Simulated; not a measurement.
Two members of one family (GaP nanocrystals, H-capped) that differ in charge, which shifts all levels, computed with an electronic-structure code in the gas phase. The two geometries come from different levels. Levels of anions in sets without diffuse functions are rough. The structures are stationary points that may keep the symmetry of their start.

First: Ga7P7H20, cut from zinc blende (singlet, charge 0, PBE-D4/def2-SVP geometry).

```xyz
34

Ga    2.156    0.487    3.039
Ga   -1.537    1.953   -2.910
Ga   -1.260    1.470    1.304
Ga    2.016    0.755   -0.907
Ga    2.350   -2.846    0.699
Ga   -1.069   -1.816   -1.001
Ga   -0.978   -2.122    2.940
P     0.842    1.947   -2.708
P     1.089    1.576    1.100
P     1.368   -1.739    2.592
P    -2.143    2.599   -0.693
P    -1.970   -0.392   -2.791
P    -1.783   -0.813    1.012
P     1.265   -1.478   -1.043
H     1.429    1.106    4.300
H     3.709    0.606    2.765
H    -2.169    2.756   -4.105
H    -1.918    2.215    2.524
H     3.545    1.024   -1.165
H     3.890   -2.508    0.578
H     1.746   -4.295    0.509
H    -1.600   -3.263   -1.320
H    -1.503   -1.338    4.210
H    -1.367   -3.618    2.602
H     1.245    3.321   -2.756
H     1.345    1.556   -3.989
H     1.411    2.972    1.128
H     1.943   -2.471    3.683
H    -1.926    4.012   -0.619
H    -3.575    2.624   -0.669
H    -3.392   -0.535   -2.886
H    -1.640   -0.920   -4.080
H    -3.214   -0.876    0.983
H     1.697   -1.949   -2.327
```

```json
{"level": "PBE-D4/def2-SVP", "HOMO (eV)": "-5.76", "LUMO (eV)": "-2.00", "gap (eV)": "3.76"}
{"level": "PBE-D4/def2-TZVP", "HOMO (eV)": "-5.84", "LUMO (eV)": "-2.24", "gap (eV)": "3.60"}
{"level": "PBE0-D4/def2-SVP", "HOMO (eV)": "-6.82", "LUMO (eV)": "-1.25", "gap (eV)": "5.56"}
{"level": "PBE0-D4/def2-TZVP", "HOMO (eV)": "-6.87", "LUMO (eV)": "-1.49", "gap (eV)": "5.38"}
```

Second: Ga8P7H24⁻, cut from zinc blende, rod (singlet, charge -1, r2SCAN-D4/def2-SVP geometry).

Cartesian coordinates in Å:
```
P 1.4797 0.8148 -0.2764
P 2.4118 -2.6764 -0.4949
P -3.0609 3.2789 -1.9763
P -1.6636 -0.0712 -2.2446
P 2.0925 -0.9812 2.8075
P -0.8326 -2.0843 0.9882
P -1.9850 1.6390 1.0882
Ga 2.2169 1.2583 1.9898
Ga -2.2767 3.8635 0.2429
Ga 3.4697 -2.5963 1.6678
Ga 2.5850 -0.6959 -1.8155
Ga -0.6756 -0.0181 -0.0565
Ga 0.2344 -3.6458 -0.5317
Ga -1.9115 1.8915 -3.5998
Ga -0.1338 -1.6904 3.2785
H 1.2315 2.0542 -0.9367
H 3.1917 -3.6223 -1.2215
H -3.3534 4.5053 -2.6334
H -4.4005 2.8146 -1.8651
H -0.9144 -1.0401 -2.9584
H -2.9127 -0.7474 -2.1923
H 2.6764 -0.8892 4.1035
H -2.2420 -2.2994 0.9627
H -1.4324 1.7035 2.3921
H -3.2619 1.1047 1.4111
H 3.6934 1.7938 1.9406
H 1.0853 2.1507 2.6454
H -0.8719 4.5143 0.0440
H -3.4637 4.5698 0.9868
H 4.9159 -1.9931 1.4981
H 3.2879 -3.9960 2.3688
H 4.0741 -0.2272 -1.9951
H 1.6406 -0.7904 -3.0819
H -0.4689 -3.4274 -1.9344
H 0.2005 -5.0765 0.1205
H -0.5069 2.5432 -3.8032
H -2.9168 1.6123 -4.7711
H -1.0233 -0.4861 3.7969
H -0.1788 -3.0580 4.0552
```

Task: What does the change do? Estimate second minus first.

Result: 
```csv
level,Δ HOMO (eV),Δ LUMO (eV),Δ gap (eV)
PBE-D4/def2-SVP,2.81,2.65,-0.16
PBE-D4/def2-TZVP,2.79,2.56,-0.23
PBE0-D4/def2-SVP,2.79,2.66,-0.13
PBE0-D4/def2-TZVP,2.77,2.56,-0.21
```

Wall-clock times: PBE-D4/def2-TZVP single point (3 runs, 34 to 39 atoms), 9 to 27 s each; PBE-D4/def2-SVP single point (4 runs, 34 to 39 atoms), 4 to 18 s each; PBE0-D4/def2-SVP single point (4 runs, 34 to 39 atoms), 6 to 24 s each; PBE-D4/def2-SVP relaxation (34 atoms), 17 s; PBE0-D4/def2-TZVP single point (5 runs, 34 to 39 atoms), 9.6 to 32 s each; r2SCAN-D4/def2-SVP relaxation (39 atoms), 47 s. They ran on one NVIDIA H100 GPU, with 2 threads of AMD EPYC 7R13. Launch command: `dft run in.yaml --threads 2 --pin off --events-out ev --progress --plain --max-ram 32768MiB --backend cuda --devices 0, --max-vram 18GiB`. The times give a sense of scale, and aren't a controlled comparison. The hosts and some GPUs were shared, so the times are rough. The program was a development build.
